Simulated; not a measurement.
Results of a calculation; reference values are marked as such.
Numerical settings for the plutonium ion Pu+, [Rn] 5f6 7s1. Code: a radial shooting solver on a logarithmic mesh with Libxc functionals. Model: scalar-relativistic Kohn-Sham, PBE, spin-polarised, spherical densities, finite nucleus; open shells are filled with parallel spins first (spin-orbit coupling, left out, can overturn this in heavy ions); Fermi nuclear charge, rms radius 5.8948 fm. The defaults (mesh step 0.008 in ln r, mesh end at 40 bohr or more with all orbitals vanishing there, Anderson mixing 0.5 over 9 steps, residual threshold near 1e-9 with the energy settled to 1e-9 hartree or 1e-11 of itself, here a cap of 99 iterations) give E = -29549.113 hartree and 5f at -9.166 eV in 15 iterations. Run on one thread of a shared host, so times are rough (Arm Neoverse V1): 0.36 s of CPU time, 0.36 s wall, 15 iterations on 2398 mesh points. Changes against that run (0 stands for a change within the tolerance of the run):

setting,iterations,converged,E (mhartree),e(5f) (meV),CPU (s)
mesh step in ln r 0.003,16,yes,0,0,0.94
mesh step in ln r 0.12,2,no,diverged,-,0.01
mesh step in ln r 0.005,16,yes,0,0,0.57
residual threshold 0.001,11,yes,0,+0.421,0.29
residual threshold 1e-13,28,yes,0,0,0.47
mixing 1.5,16,yes,0,0,0.37
"linear mixing, mixing 1",99,no,+5.1e+05,-1.35e+06,6.5
"linear mixing, mixing 0.05",99,no,-10.8,-23.3,2.1
mixing history 20,22,yes,0,0,0.45
iteration cap 5,5,no,+25.9,+1.59e+03,0.15

No run marked as converged misses the energy by more than 1 mhartree. A mesh that ends early acts as a hard wall.
